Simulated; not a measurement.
Consider the formal exchange of groups at the Si–Si bond: `CO[SiH]([SiH3])Cl` + `CO[SiH](C)O` → `CO[Si@H](O)C[Si@@H](Cl)OC` + SiH₄.

Computed with an electronic-structure code on PBE0-D4/def2-TZVP structures; ΔE is electronic, products minus reactants. CBS: MP2 limit from def2 TZ/QZ plus the TZ coupled-cluster correction, frozen cores. This one scheme is used for every species. Functionals use def2-TZVPP. B3LYP here is the variant with VWN-RPA as its local correlation; programs differ in this. Each species was taken in one conformer, which may not be the lowest.

`CO[SiH]([SiH3])Cl`:

Z-matrix (Å, degrees):
```
C
O 1 1.413
H 1 1.096 2 111.4
H 1 1.094 2 110.8 3 -121.3
H 1 1.091 2 108.0 3 119.4
Si 2 1.632 1 124.1 3 50.2
Cl 6 2.070 2 110.4 1 62.3
Si 6 2.334 2 107.6 1 -179.0
H 6 1.488 2 110.1 1 -52.8
H 8 1.485 6 109.5 2 -59.7
H 8 1.487 6 110.2 2 60.9
H 8 1.487 6 108.9 2 -179.4
```

`CO[SiH](C)O`:

```xyz
13

C    -0.303    0.322    2.105
O    -0.107   -0.454    0.950
Si   -0.084    0.168   -0.567
C     0.153   -1.253   -1.719
O     1.157    1.227   -0.793
H    -0.483   -0.347    2.948
H     0.581    0.930    2.330
H    -1.170    0.989    2.005
H    -1.361    0.915   -0.777
H     1.126   -1.720   -1.543
H    -0.621   -2.009   -1.569
H     0.118   -0.919   -2.758
H     0.993    2.152   -0.612
```

`CO[Si@H](O)C[Si@@H](Cl)OC`:

Z-matrix (Å, degrees):
```
C
O 1 1.407
H 1 1.097 2 111.6
H 1 1.095 2 111.2 3 121.6
H 1 1.091 2 108.4 3 -119.2
Si 2 1.638 1 124.0 3 -52.0
C 6 1.851 2 104.9 1 178.4
O 6 1.646 2 111.9 1 -63.7
H 6 1.488 2 109.4 1 55.7
Si 7 1.844 6 113.4 2 -42.9
H 7 1.094 6 109.5 2 -165.1
H 7 1.095 6 108.5 2 78.1
H 8 0.957 6 117.5 2 100.6
Cl 10 2.071 7 110.3 6 -168.7
O 10 1.632 7 107.1 6 -50.2
H 10 1.480 7 114.2 6 73.5
C 15 1.410 10 124.3 7 179.6
H 17 1.096 15 111.4 10 -54.2
H 17 1.094 15 111.0 10 67.2
H 17 1.091 15 108.1 10 -173.5
```

SiH₄:

Cartesian coordinates in Å:
```
Si 0.000 0.000 0.000
H -0.969 -1.084 0.297
H -0.668 1.053 -0.806
H 1.146 -0.556 -0.763
H 0.491 0.587 1.272
```

```
                    species  B3LYP-D4 energy (Eh)
        `CO[SiH]([SiH3])Cl`           -1156.96860
              `CO[SiH](C)O`            -521.22076
`CO[Si@H](O)C[Si@@H](Cl)OC`           -1386.27907
                       SiH₄            -291.91967
```

(1) Work out ΔE.

Largest T1 diagnostic among the species: 0.012.

Results:

(1) ΔE = (-1386.27907) + (-291.91967) − (-1156.96860) − (-521.22076) = -0.00938 Eh = -24.6 kJ/mol. CCSD(T)/CBS gives -27.2 kJ/mol.

The D4 term adds −9.0 kJ/mol with B3LYP and −5.6 kJ/mol with PBE0; it sums over pairs of atoms, weighted by their polarisabilities, and B3LYP, whose exchange is more repulsive, gets the larger term. From PBE to PBE0 (25 % exact exchange), in def2-TZVPP and without D4, ΔE moves by −5.6 kJ/mol.

Wall-clock times of runs on species here (5 to 20 atoms): PBE0-D4/def2-TZVPP single point (4 runs), 0.45 to 13 s each on 2 to 4 threads, plus one NVIDIA H100 GPU for 2 of the runs; B3LYP-D4/def2-TZVPP single point (4 runs), 0.65 to 12 s each on 2 to 4 threads, plus one NVIDIA H100 GPU for 2 of the runs; CCSD(T)/def2-TZVPP single point (4 runs), 1 s to 3.7 min each on 2 to 4 threads, plus one NVIDIA H100 GPU for 2 of the runs; PBE0-D4/def2-TZVP relaxation (4 runs), 2 to 61 s each on 2 to 4 threads, plus one NVIDIA H100 GPU for 2 of the runs; PBE0-D4/def2-TZVP vibrational analysis (2 runs), 9 s to 3.2 min each on 2 to 4 threads. They ran on AMD EPYC 7R13 or Arm Neoverse V2 (where recorded). Some hosts and some GPUs were shared, so the times are rough. The program was a development build.
